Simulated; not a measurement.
Reactions of `C[C](C)([AlH2])S`.

Calculated with an electronic-structure code (gas phase, PBE0-D4/def2-TZVP geometries, no zero-point term in ΔE). CCSD(T)/CBS is the MP2 limit (def2-TZVPP, def2-QZVPP) plus CCSD(T) − MP2 in def2-TZVPP, frozen cores. This one scheme is used for every species, atoms too. Double bonds are as drawn, so ΔE can hold a change between cis and trans. No spin–orbit coupling; open shells (•) take unrestricted orbitals. Spin–orbit coupling would lower the free atoms: a little for Al, C, S. One conformer a species, not always the lowest.

Question: Order these by ΔE at CCSD(T)/CBS, lowest first. (Estimate.)
A. `C[C](C)([AlH2])S` + ethylmethylamine → `CC[N](C)[AlH2]` + `CC(C)S`
B. `C[C](C)([AlH2])S` + `FC=C(F)F` → `FC(F)=[CH][AlH2]` + `CC(C)(F)S`
C. `C[C](C)([AlH2])S` → `C[CH](C)[AlH][SH]`
D. `C[C](C)([AlH2])S` + H₂ → `CC(C)S` + `[AlH3]`
E. `C[C](C)([AlH2])S` + `C#CC#CC` → `C#CC#[C][AlH2]` + `CC(C)(C)S`
F. `C[C](C)([AlH2])S` + `CCC(O)(F)F` → `O[C](F)(F)[AlH2]` + `CCC(C)(C)S`
G. `C[C](C)([AlH2])S` + `O/C=N/[SiH3]` → `[AlH2][O]/C=N\[SiH3]` + `CC(C)S`
H. `C[C](C)([AlH2])S` → Al• + 3 C• + 9 H• + S•

Answer: C (-163.9 kJ/mol), G (-139.2 kJ/mol), A (-112.9 kJ/mol), B (-101.6 kJ/mol), E (-75.5 kJ/mol), D (-34.9 kJ/mol), F (+30.9 kJ/mol), H (+4865.0 kJ/mol).

Largest T1 diagnostic: 0.018, for Al•.

Wall-clock times of runs on species here (2 to 15 atoms): CCSD(T)/def2-QZVPP single point (2 runs), 0.15 to 4.9 s each on 2 threads; PBE0-D4/def2-TZVP vibrational analysis (13 runs), 0.15 s to 5.1 min each on 2 to 4 threads. They ran on various Arm Neoverse and Intel Xeon processors (where recorded). Some hosts were shared with other jobs. The program was a development build.
